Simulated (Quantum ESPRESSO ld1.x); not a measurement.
Species: Ac4+. Configuration: [Hg] 6p5. Method: Dirac Kohn-Sham, PBE, spin-unpolarised, spherical densities, point nucleus; open shells fill j = l - 1/2 first; computed with ld1.x of Quantum ESPRESSO 7.5.

Normalised radial functions P(r) = r R(r) (large component), r in bohr:

```
   r/bohr * 5p3/2, o 5d3/2, + 6p3/2 (the largest magnitude, 1.22, reaches the edge; | marks zero, & curves that meet)
0.0005639                             &
0.0007581                             &
 0.001019                             &
  0.00136                             &
 0.001828                             &
 0.002457                             &
 0.003304                             &
 0.004442                             &*
 0.005972                             o&
 0.007965                             o+*
  0.01071                             o+ *
   0.0144                             |o+  *
  0.01936                             |o +  *
  0.02603                             | o+    *
  0.03499                             |  +o   *
  0.04667                             |  +  &
  0.06275                             +*      o
  0.08436                      *   +  |         o
   0.1134                  *     +    |       o
   0.1525                     *    +  | o
    0.205                     o       | +  *
   0.2735               o             |      +        *
   0.3676                    o        |   +      *
   0.4943                    *   +    |     o
   0.6646  *                +         |                     o
   0.8935  *                      +   |                         o
    1.192             *               |        +         o
    1.602                        *    |        o        +
    2.154                            *|  o             +
    2.896                             &        +
    3.894                             &  +
    5.235                             &
```

5p3/2: eigenvalue -198.42 eV, 3 radial nodes at r = 0.0651, 0.184, 0.439 bohr, <r> = 0.827 bohr, 90 % of the charge inside 1.18 bohr. 5d3/2: eigenvalue -117.98 eV, 2 radial nodes at r = 0.160, 0.445 bohr, <r> = 0.942 bohr, 90 % of the charge inside 1.38 bohr. 6p3/2: eigenvalue -50.283 eV, 4 radial nodes at r = 0.0649, 0.183, 0.423, 0.976 bohr, <r> = 1.93 bohr, 90 % of the charge inside 2.74 bohr.

The calculation behind this took 0.92 s of wall time on one thread (processor not recorded).
